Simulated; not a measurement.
Calculated with an electronic-structure code (gas phase, PBE0-D4/def2-TZVP geometries, no zero-point term in ΔE). CCSD(T)/CBS adds triple-zeta CCSD(T) − MP2 to the extrapolated MP2 energy (def2 sets, frozen cores). This one scheme is used for every species. Functionals use def2-TZVPP. B3LYP here is the variant with VWN-RPA as its local correlation; programs differ in this. One conformer a species, not always the lowest.

`[AlH2][C@H]1[SiH2][Si@@H]1S` + `N=CO` → `N=C[O][AlH2]` + `S[SiH]1C[SiH2]1`  (ligand exchange at the Al–C bond)

| level | ΔE (kJ/mol) | difference from CCSD(T)/CBS |
| --- | --- | --- |
| PBE-D4 | -67.4 | 8.1 |
| r2SCAN-D4 | -74.7 | 0.8 |
| PBE0-D4 | -67.8 | 7.7 |
| B3LYP-D4 | -82.8 | -7.3 |
| ωB97X-V | -78.3 | -2.8 |
| ωB97M-V | -76.2 | -0.7 |
| B2PLYP | -84.8 | -9.3 |
| PBE | -71.0 | 4.5 |
| r2SCAN | -75.7 | -0.2 |
| PBE0 | -71.2 | 4.3 |
| B3LYP | -88.7 | -13.2 |
| HF/def2-TZVPP | -95.1 | -19.6 |
| MP2/def2-TZVPP | -74.5 | 1.0 |
| SCS-MP2/def2-TZVPP | -80.3 | -4.8 |
| CCSD/def2-TZVPP | -80.7 | -5.2 |
| CCSD(T)/def2-TZVPP | -77.1 | -1.6 |
| HF/def2-QZVPP | -96.3 | -20.8 |
| MP2/def2-QZVPP | -74.0 | 1.5 |
| SCS-MP2/def2-QZVPP | -79.8 | -4.3 |
| HF/CBS(def2) | -96.5 | -21.0 |
| MP2/CBS(def2) | -72.9 | 2.6 |
| CCSD/CBS(def2) | -79.1 | -3.6 |
| CCSD(T)/CBS | -75.5 | 0 |

Largest T1 diagnostic among the species: 0.015.

The D4 term adds +5.9 kJ/mol with B3LYP and +3.4 kJ/mol with PBE0; it sums over pairs of atoms, weighted by their polarisabilities, and B3LYP, whose exchange is more repulsive, gets the larger term. In def2-TZVPP, CCSD(T) changes the Hartree–Fock value by +18.0 kJ/mol (the triples alone add +3.6 kJ/mol) and MP2 changes it by +20.6 kJ/mol.

CCSD(T)/CBS has its own doubt, a few kJ/mol and more with outer-core shells, so smaller differences from it don't rank the levels.

Wall times of runs on species here (6 to 12 atoms): PBE-D4/def2-TZVPP single point (4 runs), 0.9 to 3.9 s each on 2 to 4 threads; B97M-V/def2-TZVPP single point (3 runs), 3.3 to 11 s each on 2 threads; MP2/def2-QZVPP single point (3 runs), 16 to 33 s each on 2 to 4 threads; CCSD(T)/def2-QZVPP single point, 9.2 min on 2 threads. They ran on various AMD EPYC and Arm Neoverse processors. The hosts were shared, so the times are rough. The program was a development build.
